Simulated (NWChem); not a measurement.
|  | SMILES | formula | geometry optimised at |
|---|---|---|---|
| A | PB | BPH4 | PBE0/def2-SVP |
| B | N[SiH](N)N | SiN3H7 | PBE0/def2-SVP |
| C | [SiH3][Pb][Br] | PbSiH3Br, singlet | PBE0/def2-SVP |
| D | [OH][Al]([OH])[F] | AlH2O2F | B3LYP/6-31G* (spherical d) |

Q: Rank by dipole moment, lowest first, as NWChem gives it at Hartree-Fock/def2-SVP; def2 core potentials past Kr. Flexible species stand in one conformer each, which need not be the lowest.

A: A (0.88 D), B (1.19 D), D (2.10 D), C (4.21 D)
